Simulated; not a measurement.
System: SbF, net charge 0, triplet state. 
Structure (B3LYP-D3(BJ)/def2-TZVP minimum search):
SMILES: [F][Sb]
```xyz
2

Sb     0.0000     0.0000    -0.2906
F      0.0000     0.0000     1.6468
```
Charge 0, spin multiplicity 3.

Computed values are from the program. Conventions: valence correlation only, UHF/UKS for unpaired electrons, spin-orbit terms neglected. Frozen are the shells of the preceding noble gas and the d and f shells that filled before the atom's block. Past Kr the def2 sets carry scalar-relativistic core potentials. CBS marks a two-point X^-3 extrapolation of the correlation energy; Hartree-Fock from the larger set.

- atomisation energy De = 402.4 kJ/mol at CCSD(T)/CBS(def2-TZVPPD,def2-QZVPPD)
- vertical ionisation energy (to the doublet) = 8.93 eV at CCSD(T)/CBS(def2-TZVPPD,def2-QZVPPD)
- vertical electron affinity (to the doublet; negative means unbound) = 1.06 eV at CCSD(T)/CBS(def2-TZVPPD,def2-QZVPPD)
- total energy = -339.1814 Eh at CCSD(T)/CBS(def2-TZVPPD,def2-QZVPPD)
- dipole moment = 2.60 D at CCSD(T)/def2-SVPD
- zero-point energy = 3.6 kJ/mol at B3LYP-D3(BJ)/def2-TZVP, harmonic
- highest harmonic wavenumber = 594 cm⁻¹ at B3LYP-D3(BJ)/def2-TZVP
- T1 diagnostic = 0.019 at CCSD/def2-QZVPPD
